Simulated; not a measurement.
`[F][Zn][CH2]BCl` + CH₃SH → `C[S][Zn][F]` + `CBCl`  (ligand exchange at a Zn–C bond)

Program: an electronic-structure code. Geometries: PBE0-D4/def2-TZVP. ΔE: electronic, gas phase. CBS: MP2 limit from def2 TZ/QZ plus the TZ coupled-cluster correction, frozen cores. This one scheme is used for every species. Functionals use def2-TZVPP. Scalar relativity is left out up to krypton. One conformer a species, not always the lowest.

| species | B2PLYP energy (Eh) |
| --- | --- |
| `[F][Zn][CH2]BCl` | -2403.84161 |
| CH₃SH | -438.55938 |
| `C[S][Zn][F]` | -2316.98085 |
| `CBCl` | -525.44055 |

(1) Work out ΔE.

Largest T1 diagnostic among the species: 0.015.

Results:

(1) ΔE = (-2316.98085) + (-525.44055) − (-2403.84161) − (-438.55938) = -0.02041 Eh = -53.6 kJ/mol. CCSD(T)/CBS gives -55.9 kJ/mol.

In def2-TZVPP, CCSD(T) changes the Hartree–Fock value by +23.7 kJ/mol (the triples alone add +2.6 kJ/mol) and MP2 by +25.3 kJ/mol.

Wall times of runs on species here: PBE0-D4/def2-TZVP vibrational analysis (3 runs), 7.5 to 71 s each. They ran on 2 to 4 threads of Arm Neoverse V2 or Intel Xeon 6975P-C (where recorded). Some shared hosts; development build.
